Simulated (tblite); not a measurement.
Isomers of C6H8Si. All values are computed: GFN2-xTB (tblite) harmonic vibrations without scaling, gas phase. The method is semi-empirical: single wavenumbers can be off by several per cent or more. Modes of hydrogen on silicon can be 10 to 20 % off. One conformer each.

Electronic energies: GFN2-xTB at the same geometries; isomer energies are rough at this level and their order can be wrong.

```json
{"SMILES": "C=C=CC#C[SiH2]C", "electronic energy, lowest = 0 (kcal/mol)": "26.6"}
{"SMILES": "C#CC1=C[SiH2]CC1", "electronic energy, lowest = 0 (kcal/mol)": "0.0"}
{"SMILES": "C=CC#CC(=C)[SiH3]", "electronic energy, lowest = 0 (kcal/mol)": "16.8"}
{"SMILES": "[SiH3][C@]12C=C[C@H]1C=C2", "electronic energy, lowest = 0 (kcal/mol)": "10.5"}
{"SMILES": "C#C[SiH]1CC=CC1", "electronic energy, lowest = 0 (kcal/mol)": "9.1"}
```

Question: How do GFN2-xTB zero-point energies change the relative energies?

Answer: 
```
                   SMILES  ZPE (kcal/mol)  of it from modes above 1550 cm⁻¹  electronic (kcal/mol)  with ZPE, lowest = 0 (kcal/mol)  lowest mode (cm⁻¹)  rings
         C#CC1=C[SiH2]CC1            70.0                              38.1                    0.0                              0.0                  83      1
          C#C[SiH]1CC=CC1            71.1                              39.3                    9.1                             10.2                  52      1
[SiH3][C@]12C=C[C@H]1C=C2            68.8                              36.6                   10.5                              9.2                  84      2
        C=CC#CC(=C)[SiH3]            66.4                              39.8                   16.8                             13.2                 12i      0
          C=C=CC#C[SiH2]C            67.3                              38.6                   26.6                             23.9                  10      0
```

The zero-point energies span 4.7 kcal/mol, from `C=CC#CC(=C)[SiH3]` to `C#C[SiH]1CC=CC1`. Slightly imaginary modes are left out of the zero-point energy: `C=CC#CC(=C)[SiH3]` 12.2i cm⁻¹. The lowest isomer stays, but the order above it changes.

Question: What do entropy and thermal enthalpy add at 298.15 K and 1 bar (rigid rotor, harmonic oscillator, one conformer each)?

Answer: 
| SMILES | point group | symmetry number | S (cal/(mol K)) | H − H(0) (kcal/mol) | ZPE + H − H(0) − TS (kcal/mol) |
| --- | --- | --- | --- | --- | --- |
| C#CC1=C[SiH2]CC1 | C1 | 1 | 86.8 | 5.63 | 49.8 |
| C#C[SiH]1CC=CC1 | Cs | 1 | 88.4 | 5.72 | 50.4 |
| [SiH3][C@]12C=C[C@H]1C=C2 | Cs | 1 | 83.7 | 5.23 | 49.0 |

Not tabulated: `C=CC#CC(=C)[SiH3]` (lowest mode only 12i cm⁻¹); `C=C=CC#C[SiH2]C` (lowest mode only 10 cm⁻¹).

Run times: 5 timed runs behind this (GFN2-xTB harmonic vibrations; inputs of 15 atoms) took 0.38 to 0.78 s of wall time each (median 0.41 s), on one thread of Arm Neoverse N1 or Arm Neoverse V2. The hosts were shared with other jobs, which can slow a run.
